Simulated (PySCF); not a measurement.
PySCF input (BP86/def2-TZVPD):

```python
from pyscf import gto, scf, dft

mol = gto.M(
    atom='''
    K    -0.70539967   -0.28145487   -0.57490998
    O     1.48097262    0.48588858    1.20201230
    H     1.55481278    1.46053390    1.30719115
    ''',
    basis='def2-tzvpd',
    charge=0,
    spin=2,
    verbose=4,
)

mf = dft.UKS(mol, xc='bp86').density_fit(auxbasis='def2-universal-jkfit')
mf.grids.level = 3
mf.conv_tol = 1e-9
mf.max_cycle = 100
mf.max_memory = 1500
mf.kernel()
if not mf.converged:
    mf = mf.newton()
    mf.kernel(mf.make_rdm1())
for _ in range(2):
    mo, _, stable, _ = mf.stability(return_status=True)
    if stable:
        break
    mf.kernel(mf.make_rdm1(mo, mf.mo_occ))
mf.analyze()
```

Output:

```
PySCF version 2.14.0

[INPUT] verbose = 4
[INPUT] num. atoms = 3
[INPUT] num. electrons = 28
[INPUT] charge = 0
[INPUT] spin (= nelec alpha-beta = 2S) = 2
[INPUT] symmetry False subgroup None
[INPUT] Mole.unit = angstrom
[INPUT] Symbol           X                Y                Z      unit          X                Y                Z       unit  Magmom
[INPUT]  1 K     -0.705399670000  -0.281454870000  -0.574909980000 AA   -1.333012184659  -0.531872620725  -1.086422408479 Bohr   0.0
[INPUT]  2 O      1.480972620000   0.485888580000   1.202012300000 AA    2.798632649780   0.918196343254   2.271474045359 Bohr   0.0
[INPUT]  3 H      1.554812780000   1.460533900000   1.307191150000 AA    2.938170329174   2.760009066643   2.470233265955 Bohr   0.0

nuclear repulsion = 34.793594646275
number of shells = 33
number of NR pGTOs = 134
number of NR cGTOs = 85
basis = def2-tzvpd
ecp = {}

******** <class 'pyscf.df.df_jk.DFUKS'> ********
method = DFUKS
initial guess = minao
damping factor = 0
level_shift factor = 0
DIIS = <class 'pyscf.scf.diis.CDIIS'>
diis_start_cycle = 1
diis_space = 8
diis_damp = 0
SCF conv_tol = 1e-09
SCF conv_tol_grad = None
SCF max_cycles = 100
direct_scf = False
number electrons alpha = 15  beta = 13
XC library pyscf.dft.libxc version 7.1.2
    S. Lehtola, C. Steigemann, M. J. T. Oliveira, and M. A. L. Marques,  SoftwareX 7, 1–5 (2018)
XC functionals = bp86
    A. D. Becke,  Phys. Rev. A 38, 3098 (1988)
    J. P. Perdew,  Phys. Rev. B 33, 8822 (1986)
    J. P. Perdew,  Phys. Rev. B 34, 7406–7406 (1986)
radial grids:
    Treutler-Ahlrichs [JCP 102, 346 (1995); DOI:10.1063/1.469408] (M4) radial grids

becke partition: Becke, JCP 88, 2547 (1988); DOI:10.1063/1.454033
pruning grids: <function nwchem_prune>
grids dens level: 3
symmetrized grids: False
atomic radii adjust function: <function treutler_atomic_radii_adjust>
small_rho_cutoff = 0
Set gradient conv threshold to 3.16228e-05
tot grids = 43936
init E= -675.65633715758
  alpha nocc = 15  HOMO = -0.0886788827067235  LUMO = -0.0402508923515975
  beta  nocc = 13  HOMO = -0.387810619500148  LUMO = -0.38387829849225

WARN: HOMO -0.0886788827067235 >= LUMO -0.38387829849225

cycle= 1 E= -675.70279073769  delta_E= -0.0465  |g|= 0.267  |ddm|= 0.944
  alpha nocc = 15  HOMO = -0.0875481675025043  LUMO = -0.0293944044298437
[...]
WARN: HOMO -0.0911309617909679 >= LUMO -0.264664205903785

Extra cycle  E= -675.731585735361  delta_E= -1.52e-11  |g|= 3.84e-06  |ddm|= 1.62e-05
converged SCF energy = -675.731585735361  <S^2> = 2.0019425  2S+1 = 3.0012947
uhf_internal: lowest eigs of H = [0.00794007 0.10133477 0.1077459 ]
<class 'pyscf.df.df_jk.DFUKS'> wavefunction is stable in the internal stability analysis
**** SCF Summaries ****
Total Energy =                        -675.731585735360909
Nuclear Repulsion Energy =              34.793594646275004
One-electron Energy =                 -997.398420463636057
Two-electron Energy =                  286.873240082000109
Two-electron Coulomb Energy =          329.233725812377827
DFT Exchange-Correlation Energy =      -42.360485730377718
HOMO-LUMO gap [eV] =                    -4.722080092856747
**** MO energy ****
                             alpha | beta                alpha | beta
MO #1   energy= -128.882239261716  | -128.881924876919  occ= 1 | 1
MO #2   energy= -18.8739981293071  | -18.8503716852901  occ= 1 | 1
MO #3   energy= -12.8872480599747  | -12.886887118015   occ= 1 | 1
MO #4   energy= -10.2948100711727  | -10.2945145671573  occ= 1 | 1
MO #5   energy= -10.2947965676353  | -10.2945071075293  occ= 1 | 1
MO #6   energy= -10.2944991023676  | -10.294157066466   occ= 1 | 1
MO #7   energy= -1.28171339784983  | -1.28033218950576  occ= 1 | 1
MO #8   energy= -0.959266204223823 | -0.902217050602964 occ= 1 | 1
MO #9   energy= -0.687696716712303 | -0.685418146999654 occ= 1 | 1
MO #10  energy= -0.687509473741791 | -0.685223589023046 occ= 1 | 1
MO #11  energy= -0.686164429206851 | -0.684053171027387 occ= 1 | 1
MO #12  energy= -0.457988315508722 | -0.435280125208521 occ= 1 | 1
MO #13  energy= -0.394128663300044 | -0.303710861699545 occ= 1 | 1
MO #14  energy= -0.326879289034345 | -0.264664205903785 occ= 1 | 0
MO #15  energy= -0.0911309617909679 | -0.0694729038428947 occ= 1 | 0
MO #16  energy= -0.0486780638756225 | -0.032992310860132 occ= 0 | 0
MO #17  energy= -0.0365673164643738 | -0.0169558734309502 occ= 0 | 0
MO #18  energy= -0.0332340151044028 | -0.0154303501395548 occ= 0 | 0
MO #19  energy= 0.000515474020687218 | 0.0173340079407955 occ= 0 | 0
MO #20  energy= 0.0171331417469565 | 0.0301752574538179 occ= 0 | 0
MO #21  energy= 0.0274073810282502 | 0.047294331563834  occ= 0 | 0
MO #22  energy= 0.0286674378628505 | 0.0495947724534919 occ= 0 | 0
MO #23  energy= 0.0328283384102775 | 0.0515093677353585 occ= 0 | 0
MO #24  energy= 0.0335710865753037 | 0.0524482441044685 occ= 0 | 0
MO #25  energy= 0.0382893968870271 | 0.0526457732628016 occ= 0 | 0
MO #26  energy= 0.0397395897904108 | 0.0555724713701861 occ= 0 | 0
MO #27  energy= 0.0448520817687862 | 0.0568688244813783 occ= 0 | 0
MO #28  energy= 0.0772598956989183 | 0.087420119364478  occ= 0 | 0
MO #29  energy= 0.0938156280078949 | 0.104485307481085  occ= 0 | 0
MO #30  energy= 0.0946776210695064 | 0.106831061748486  occ= 0 | 0
MO #31  energy= 0.134337566261479  | 0.143419288328436  occ= 0 | 0
MO #32  energy= 0.177777664311469  | 0.188065155896785  occ= 0 | 0
MO #33  energy= 0.200837749715059  | 0.211768560157339  occ= 0 | 0
MO #34  energy= 0.214049252084976  | 0.226813810811405  occ= 0 | 0
MO #35  energy= 0.215044892941594  | 0.227724361889547  occ= 0 | 0
MO #36  energy= 0.216840728498674  | 0.229866551086433  occ= 0 | 0
MO #37  energy= 0.223097279392098  | 0.23488477291947   occ= 0 | 0
MO #38  energy= 0.224288022026338  | 0.238312935380509  occ= 0 | 0
MO #39  energy= 0.230535501462491  | 0.243595465913941  occ= 0 | 0
MO #40  energy= 0.259028723368167  | 0.268555477614427  occ= 0 | 0
MO #41  energy= 0.358186541437029  | 0.374439698680779  occ= 0 | 0
MO #42  energy= 0.377372664587985  | 0.392110435712201  occ= 0 | 0
MO #43  energy= 0.384317525161552  | 0.395219220588488  occ= 0 | 0
MO #44  energy= 0.422382826256103  | 0.443588079397111  occ= 0 | 0
MO #45  energy= 0.437286341042184  | 0.444501591784642  occ= 0 | 0
MO #46  energy= 0.541770683351052  | 0.553216505026612  occ= 0 | 0
MO #47  energy= 0.54664075806881   | 0.599161211631748  occ= 0 | 0
MO #48  energy= 0.596312212875125  | 0.606041317066111  occ= 0 | 0
MO #49  energy= 0.605822517346936  | 0.618051805162172  occ= 0 | 0
MO #50  energy= 0.630981037586082  | 0.64167174262669   occ= 0 | 0
MO #51  energy= 0.720888398501486  | 0.737850190079001  occ= 0 | 0
MO #52  energy= 0.774340639492053  | 0.785701407934269  occ= 0 | 0
MO #53  energy= 0.856101115488819  | 0.87903426424753   occ= 0 | 0
MO #54  energy= 0.988897632453849  | 1.00142962279156   occ= 0 | 0
MO #55  energy= 1.05890609625913   | 1.0667979190486    occ= 0 | 0
MO #56  energy= 1.0596695405151    | 1.06749004128899   occ= 0 | 0
MO #57  energy= 1.08250651335649   | 1.0901735506294    occ= 0 | 0
MO #58  energy= 1.08832777016509   | 1.09569751235461   occ= 0 | 0
MO #59  energy= 1.16179249306123   | 1.17030981806727   occ= 0 | 0
MO #60  energy= 1.41259248635142   | 1.44366306686883   occ= 0 | 0
MO #61  energy= 1.49595179312666   | 1.50065169971835   occ= 0 | 0
MO #62  energy= 1.58970746854112   | 1.63284909767929   occ= 0 | 0
MO #63  energy= 1.61563724489329   | 1.64196585251635   occ= 0 | 0
MO #64  energy= 1.62570447247078   | 1.688973384356     occ= 0 | 0
MO #65  energy= 1.96205794227073   | 2.00189973723105   occ= 0 | 0
MO #66  energy= 2.00981115278501   | 2.01520924627481   occ= 0 | 0
MO #67  energy= 2.35334783180454   | 2.3638401387432    occ= 0 | 0
MO #68  energy= 2.5085093678563    | 2.62768178292934   occ= 0 | 0
MO #69  energy= 2.61418719704514   | 2.62892971079973   occ= 0 | 0
MO #70  energy= 2.63794513841186   | 2.65749409695811   occ= 0 | 0
MO #71  energy= 2.91294589773097   | 2.95950686722149   occ= 0 | 0
MO #72  energy= 3.61521498083928   | 3.64861435915659   occ= 0 | 0
MO #73  energy= 4.90381818112487   | 4.95559147649116   occ= 0 | 0
MO #74  energy= 4.90735441965853   | 4.96725362510904   occ= 0 | 0
MO #75  energy= 4.91603137389525   | 5.00134696107475   occ= 0 | 0
MO #76  energy= 4.91856383093202   | 5.00386803299117   occ= 0 | 0
MO #77  energy= 5.18930221637402   | 5.25300802606317   occ= 0 | 0
MO #78  energy= 5.24483368355818   | 5.26272331280525   occ= 0 | 0
MO #79  energy= 5.90756390471978   | 5.95575968137588   occ= 0 | 0
MO #80  energy= 6.12268573766915   | 6.22239983509938   occ= 0 | 0
MO #81  energy= 6.13964706536586   | 6.25844535209122   occ= 0 | 0
MO #82  energy= 6.2066422884291    | 6.30537980910764   occ= 0 | 0
MO #83  energy= 6.28984288196368   | 6.31250452285846   occ= 0 | 0
MO #84  energy= 6.75252065773257   | 6.78557374545474   occ= 0 | 0
MO #85  energy= 42.9778576230767   | 43.0099783616793   occ= 0 | 0

To work with the spin densities directly, `use mulliken_meta_spin()` only printing them here.

 ** Mulliken spin pop alpha/beta on meta-lowdin orthogonal AOs **
 ** Mulliken Spin Density (per AO)  **
spin_pop of  0 K 1s        0.00000
spin_pop of  0 K 2s        0.00003
spin_pop of  0 K 3s        0.00040
spin_pop of  0 K 4s        0.94523
spin_pop of  0 K 5s        0.00057
spin_pop of  0 K 6s       -0.00001
spin_pop of  0 K 2px      -0.00000
spin_pop of  0 K 2py      -0.00000
spin_pop of  0 K 2pz      -0.00000
spin_pop of  0 K 3px      -0.00005
spin_pop of  0 K 3py      -0.00007
spin_pop of  0 K 3pz      -0.00005
spin_pop of  0 K 4px       0.00076
spin_pop of  0 K 4py       0.00252
```
